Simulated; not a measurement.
`C=N[SiH2][SeH]` + HBr → `C=N[SiH2]Br` + H₂Se at 700 K and 1 bar (ligand exchange at the Si–Se bond).

Program: an electronic-structure code. Geometries: PBE0-D4/def2-TZVP. ΔE: electronic, gas phase. CCSD(T)/CBS is the MP2 limit (def2-TZVPP, def2-QZVPP) plus CCSD(T) − MP2 in def2-TZVPP, frozen cores. For Br, Se outer-core shells are correlated without core-valence functions, which leaves a few kJ/mol of doubt a bond. Scalar relativity is left out up to krypton. One conformer a species, not always the lowest.

```
         species  CCSD(T)/CBS energy (Eh)  H − E (kJ/mol)  S (J/(mol·K))
`C=N[SiH2][SeH]`              -2785.56022           217.6          440.7
             HBr              -2573.91920            36.5          223.7
   `C=N[SiH2]Br`              -2957.59030           190.2          418.9
            H₂Se              -2401.89790            61.1          251.1
```

H − E and S are ideal-gas, rigid-rotor, harmonic terms from PBE0-D4/def2-TZVP, for one conformer and one mirror image of each species. 1 Eh = 2625.50 kJ/mol, R = 8.31446 J/(mol·K).

Question: By hand: ΔE, ΔH, ΔS and ΔG.

Answer: ΔE = (-2957.59030) + (-2401.89790) − (-2785.56022) − (-2573.91920) = -0.00878 Eh = -23.1 kJ/mol. Δ(H − E) = 190.2 + 61.1 − 217.6 − 36.5 = -2.8, so ΔH = -25.9 kJ/mol. ΔS = 418.9 + 251.1 − 440.7 − 223.7 = 5.6 J/(mol·K). ΔG = -25.9 − 700 × (5.6)/1000 = -29.8 kJ/mol.

Question: By hand: the equilibrium constant, and the temperature at which ΔG would vanish if ΔH and ΔS stayed fixed.

Answer: log₁₀ K = −ΔG/(RT ln 10) = 2.2. ΔH and −TΔS have one sign here, so there is no such temperature. One of them is within its doubt of zero, so this could turn.

The number of gas molecules stays the same, so ΔS is small and ΔH decides. A doubt of 5 kJ/mol in ΔE shifts log₁₀ K by 0.4 here. Other conformers and mirror images would add mixing entropy, several J/(mol·K) or more a flexible species. These are equilibria of isolated gas molecules and say nothing of rates. Largest T1 diagnostic: 0.012 (customary marks: 0.02 for closed shells, 0.045 for open ones).

Wall-clock times of runs on species here (2 to 9 atoms): PBE0-D4/def2-TZVPP single point (4 runs), 0.5 to 2.7 s each on 2 to 4 threads; CCSD(T)/def2-QZVPP single point (2 runs), 6.5 to 7.5 s each on 2 threads; PBE0-D4/def2-TZVP relaxation (4 runs), 2.5 to 33 s each on 2 to 4 threads; MP2/def2-QZVPP single point (2 runs), 11 to 18 s each on 4 threads; CCSD(T)/def2-TZVPP single point (4 runs), 0.89 s to 1.7 min each on 2 to 4 threads; PBE0-D4/def2-TZVP vibrational analysis (4 runs), 3.5 s to 1.8 min each on 2 to 4 threads. They ran on various AMD EPYC and Arm Neoverse processors. The hosts were shared, so the times are rough. The program was a development build.
